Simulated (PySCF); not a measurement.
Atoms are numbered as in `[CH2:1]=[C:2]([O:3][SiH3:4])[C:5]([CH3:6])([CH3:7])[CH3:8]`. Each H is labelled by its parent atom. Ha(C1) is cis to O3; Hb(C1) is trans to O3.

How the numbers were obtained: PBE0-D3(BJ)/def2-SVP geometry, shieldings: GIAO HF/pcSseg-1, in PySCF 2.14.0 with density-fitted response routines (isolated molecule, fast rotation and ring inversion assumed for equivalent nuclei, single conformer, non-relativistic).

Referencing at the same level of theory: ¹³C and ¹H and ²⁹Si against TMS; ¹⁷O against H2O.

| atoms | nucleus | count | δ (ppm) |
| --- | --- | --- | --- |
| C6/C7/C8 | ¹³C | 3 | ? |
| C2 | ¹³C | 1 | 177.5 |
| C5 | ¹³C | 1 | 31.0 |
| Si4 | ²⁹Si | 1 | ? |
| Hb(C1) | ¹H | 1 | ? |
| C1 | ¹³C | 1 | 87.8 |
| H(C6)/H(C7)/H(C8) | ¹H | 9 | 1.06 |
| H(Si4) | ¹H | 3 | 4.41 |
| O3 | ¹⁷O | 1 | 73.1 |
| Ha(C1) | ¹H | 1 | 4.04 |

**Question.** Fill in the missing shifts.

**Answer.** 
- C6/C7/C8: 27.2 ppm, methyl carbon; a saturated carbon with 1 carbon neighbour and no heteroatom attached
- Hb(C1): 4.26 ppm, hydrogen on a β carbon of an enol-ether or enamine type C=C; lone-pair donation from O or N shields it, upfield of ordinary alkene protons
- Si4: -41.2 ppm, silicon bonded to O, 3 H

Shifts are as computed. Against solution values, carbons near 30 ppm lie about -0 ppm off and those near 130 ppm about +7 ppm. Of 1211 compounds with measured shifts, 218 miss one by over three times the rms of a fit or turn the order of signals round; such compounds aren't used in these exercises. Experimental scales use liquid or dissolved standards, which lie at an offset from isolated H2O (liquid H2O: subtract about 36 ppm).

Time and hardware: the HF/pcSseg-1 NMR shielding run behind this (22 atoms in its input) took 35 s of wall time on one thread of Arm Neoverse N1, with a peak memory of 1 GiB. The host was shared with other jobs.
